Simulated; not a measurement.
Series GeMe2X2: PBE-D4/def2-TZVP single points on relaxed structures, gas phase. Binding counts from free atoms in the multiplicity of their measured ground term, without zero-point energy. A dash marks a value that wasn't run or was left out as unsound. The structures are stationary points that may keep the symmetry of their start. Remarks come from the PBE and PBE0 runs and from stability tests at other levels; not every state was tested. HOMO above LUMO (over both spins in singlets and doublets, within one spin in higher multiplets; at PBE or PBE0), or a gap under 0.15 eV within one spin, warns that the state may not be the lowest or that an electron is smeared out.

```csv
species,atoms,state,geometry,HOMO (eV),LUMO (eV),gap (eV),vertical IE (eV),vertical triplet (eV),binding per atom (eV),point group (within 0.1 Å),remarks
GeF2Me2 (C2H6F2Ge),11,singlet,r2SCAN-D4/def2-SVP,-7.57,-0.30,7.28,10.64,–,3.95,–,–
Ge(CCH)2Me2 (C6H8Ge),15,singlet,PBE0-D4/def2-SVP,-6.61,-0.91,5.70,9.10,5.21,4.41,C2v,–
Ge(SMe)2Me2 (C4H12GeS2),19,singlet,r2SCAN-D4/def2-SVP,-5.37,-0.58,4.79,7.90,4.71,3.81,–,"gap within one spin near zero at PBE or PBE0 (+1 doublet), gap within one spin near zero at PBE or PBE0 (triplet)"
GeEt2Me2 (C6H16Ge),23,singlet,r2SCAN-D4/def2-SVP,-6.26,0.06,6.32,8.89,–,3.98,–,"gap within one spin near zero at PBE or PBE0 (+1 doublet), gap within one spin near zero at PBE or PBE0 (triplet)"
Ge(OEt)2Me2 (C6H16GeO2),25,singlet,PBE-D4/def2-SVP,-5.87,-0.16,5.71,8.48,5.88,4.07,–,gap within one spin near zero at PBE or PBE0 (+1 doublet)
GeMe2(NEt2)2 (C10H26GeN2),39,singlet,PBE-D4/def2-SVP,-4.45,-0.09,4.36,6.76,4.66,4.07,–,"gap within one spin near zero at PBE or PBE0 (+1 doublet), gap within one spin near zero at PBE or PBE0 (triplet)"
```

The gap (eV) runs from 4.36 (GeMe2(NEt2)2) to 7.28 (GeF2Me2). The vertical IE (eV) runs from 6.76 (GeMe2(NEt2)2) to 10.64 (GeF2Me2). The vertical triplet (eV) runs from 4.66 (GeMe2(NEt2)2) to 5.88 (Ge(OEt)2Me2).

Cost: 32 of the runs behind this (inputs of 11 to 39 atoms) took 1.7 to 32 s of wall time each (median 6.8 s), on 2 to 4 threads of AMD EPYC 7R13 or Intel Xeon at 2.7 GHz, plus one NVIDIA H100 GPU for 26 of the runs. Of these: PBE-D4/def2-TZVP single point (20 runs, 11 to 39 atoms), 1.7 to 15 s each on 2 to 4 threads, plus one NVIDIA H100 GPU for 17 of the runs; PBE-D4/def2-SVP relaxation (2 runs, 25 to 39 atoms), 22 to 32 s each on one NVIDIA H100 GPU, with 2 threads. The times give a sense of scale, and aren't a controlled comparison. The hosts and some GPUs were shared with other jobs. The program was a development build.
